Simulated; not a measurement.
Values are calculated unless marked as measured or tabulated.
Zn IV, configuration [Ar] 3d(up 5, down 4). Level of theory: scalar-relativistic Kohn-Sham, PBE, spin-polarised, spherical densities, finite nucleus; Fermi nuclear charge, rms radius 3.9283 fm (a radial shooting solver on a logarithmic mesh with Libxc functionals).

Normalised radial functions P(r) = r R(r), r in bohr:

r	3s down	3p down
0.003055	0.1156	0.0031
0.003852	0.1414	0.0048
0.004897	0.1728	0.0075
0.006225	0.2094	0.0117
0.007914	0.2506	0.0182
0.01006	0.2951	0.0280
0.01279	0.3402	0.0430
0.01613	0.3799	0.0645
0.0205	0.4094	0.0968
0.02607	0.4168	0.1428
0.03314	0.3882	0.2062
0.04212	0.3086	0.2893
0.05355	0.1659	0.3914
0.06808	-0.0416	0.5046
0.08585	-0.2863	0.6070
0.1091	-0.5371	0.6733
0.1387	-0.7051	0.6539
0.1764	-0.6929	0.5004
0.2242	-0.4296	0.1864
0.285	0.0716	-0.2624
0.3595	0.6583	-0.7351
0.457	1.1589	-1.1245
0.5809	1.3581	-1.2831
0.7385	1.2102	-1.1736
0.9388	0.8454	-0.8771
1.193	0.4607	-0.5331
1.505	0.1969	-0.2647
1.913	0.0593	-0.0981
2.432	0.0119	-0.0259
3.092	0.0014	-0.0045

3s down: eigenvalue -170.42 eV, 2 radial nodes at r = 0.0652, 0.277 bohr, <r> = 0.678 bohr, 90 % of the charge inside 1.01 bohr. 3p down: eigenvalue -124.42 eV, 1 radial node at r = 0.249 bohr, <r> = 0.707 bohr, 90 % of the charge inside 1.09 bohr.

Time and hardware: the calculation behind this needed 2.5 s of wall time on one thread (processor not recorded).
